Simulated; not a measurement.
The gradient vanishes at this geometry of [ScF2]+.

```xyz
3

Sc     0.5187     0.2655     0.1977
F     -0.4655     1.0005    -1.0801
F     -0.0531    -1.2660     0.8824
```
Charge +1, spin multiplicity 1.

Task: Minimum or saddle, according to frozen-core MP2/def2-TZVP, restricted?

Result: Minimum. Vibrational wavenumbers (cm⁻¹): 166, 794, 824. Frozen core orbitals: 7, fewer than the noble-gas cores hold.
